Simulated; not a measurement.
Coupled-cluster diagnostics for Cu(CNMe)Cl (C2H3ClCuN).

Geometry of the singlet (r2SCAN-D4/def2-SVP):

Cartesian coordinates in Å:
```
Cu -1.015 2.424 -0.393
C -0.333 0.795 -0.129
N 0.115 -0.277 0.045
C 0.653 -1.561 0.253
H 1.392 -1.791 -0.530
H -0.148 -2.315 0.220
H 1.147 -1.608 1.235
Cl -1.813 4.331 -0.702
```

Correlated methods freeze 17 core orbitals.

Task: Estimate the CCSD(T) correlation energy, the shares of MP2 and (T), T1 and the reference's ⟨S²⟩ for: charge 0, singlet, own geometry in def2-TZVP; and the rough time on 4 threads of Arm Neoverse V1 on a shared host.

Result: 
```tsv
state	basis	correlation (eV)	MP2 share (%)	(T) share (%)	T1	⟨S²⟩ (pure)	wall time
charge 0, singlet, own geometry	def2-TZVP	-31.842	99.0	4.6	0.025	0.00 (0.00)	74 s
```
Customary marks for T1 are 0.02 (closed shells), 0.045 (open shells) and about 0.05 (3d metals). T1 exceeds 0.02 in 1 of 1 rows and 0.045 in 0; the higher it lies, the less the single-reference result can be trusted.
